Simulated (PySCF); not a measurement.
## Vibration and rotation of AtPb

UHF-CCSD(T) constants of AtPb, ²Π (doublet), unpaired electrons π ↑ (At cc-pVDZ-PP with ECP60, Pb cc-pVDZ-PP with ECP60; scalar-relativistic core potentials (PySCF 2.14); masses 209.9871 and 207.9766 u):

* ωe: 137.2 cm⁻¹
* ωexe: 0.2 cm⁻¹
* Be: 0.018735 cm⁻¹
* αe: 3.75e-05 cm⁻¹
* D (centrifugal): 1.4e-09 cm⁻¹
* De to At + Pb: 2.33 eV

(1) Give the vibrational terms G(v) and spacings up to v = 6.

(2) How well does the Morse estimate ωe²/(4ωexe) reproduce De, and what is D0?

Correlated steps freeze 8 core orbitals. Correlated levels converge slowly with the basis: in double zeta they bind strong bonds too weakly, by up to about 1 eV, and carry superposition errors of some tenths. Spin–orbit coupling is left out, which matters for elements this heavy, above all for dissociation energies. The state was picked by a PBE0 search and need not be the measured ground state.

## Answers

(1) G(v) = ωe(v+½) − ωexe(v+½)².

```
v  G(v) (cm⁻¹)  G(v) − G(v−1)  Bv (cm⁻¹)
0         68.5                   0.01872
1        205.3          136.8    0.01868
2        341.8          136.4    0.01864
3        477.7          136.0    0.01860
4        613.4          135.6    0.01857
5        748.5          135.2    0.01853
6        883.3          134.8    0.01849
```

(2) It gives 2.92 eV, 125 % of the computed De. D0 = De − G(0) = 2.33 − 0.01 = 2.32 eV.
